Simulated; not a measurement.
`[CH3][Al]([OH])[SiH2]F` + HBr → `[CH3][Al]([OH])[Br]` + `F[SiH3]` at 600 K and 1 bar (cleavage of the Al–Si bond).

Computed with an electronic-structure code on PBE0-D4/def2-TZVP structures; ΔE is electronic, products minus reactants. CBS: MP2 limit from def2 TZ/QZ plus the TZ coupled-cluster correction, frozen cores. This one scheme is used for every species. For Br outer-core shells are correlated without core-valence functions, which leaves a few kJ/mol of doubt a bond. Scalar relativity is left out up to krypton. Each species was taken in one conformer, which may not be the lowest.

```csv
species,CCSD(T)/CBS energy (Eh),H − E (kJ/mol),S (J/(mol·K))
`[CH3][Al]([OH])[SiH2]F`,-747.84870,255.2,504.6
HBr,-2573.91920,33.5,219.1
`[CH3][Al]([OH])[Br]`,-2931.11374,187.6,429.4
`F[SiH3]`,-390.72345,101.0,280.0
```

H − E and S are ideal-gas, rigid-rotor, harmonic terms from PBE0-D4/def2-TZVP, for one conformer and one mirror image of each species. 1 Eh = 2625.50 kJ/mol, R = 8.31446 J/(mol·K).

Problem. By hand: ΔE, ΔH, ΔS and ΔG.

Solution. ΔE = (-2931.11374) + (-390.72345) − (-747.84870) − (-2573.91920) = -0.06929 Eh = -181.9 kJ/mol. Δ(H − E) = 187.6 + 101.0 − 255.2 − 33.5 = -0.1, so ΔH = -182.0 kJ/mol. ΔS = 429.4 + 280.0 − 504.6 − 219.1 = -14.3 J/(mol·K). ΔG = -182.0 − 600 × (-14.3)/1000 = -173.4 kJ/mol.

Problem. By hand: the equilibrium constant, and the temperature at which ΔG would vanish if ΔH and ΔS stayed fixed.

Solution. log₁₀ K = −ΔG/(RT ln 10) = 15.1. ΔG = 0 at ΔH/ΔS = 12727 K, far beyond where these terms or the molecules hold.

The number of gas molecules stays the same, so ΔS is small and ΔH decides. A doubt of 5 kJ/mol in ΔE shifts log₁₀ K by 0.4 here. Other conformers and mirror images would add mixing entropy, several J/(mol·K) or more a flexible species. Modes under 60 cm⁻¹, often nearly free rotors, make the harmonic entropy too high. These are equilibria of isolated gas molecules and say nothing of rates. Largest T1 diagnostic: 0.012 (customary marks: 0.02 for closed shells, 0.045 for open ones).

Wall-clock times of runs on species here (2 to 11 atoms): PBE0-D4/def2-TZVP relaxation (4 runs), 2.5 to 91 s each; PBE0-D4/def2-TZVP vibrational analysis (4 runs), 3.5 to 80 s each. They ran on 2 to 4 threads of various AMD EPYC and Arm Neoverse processors (where recorded). Some hosts were shared with other jobs. The program was a development build.
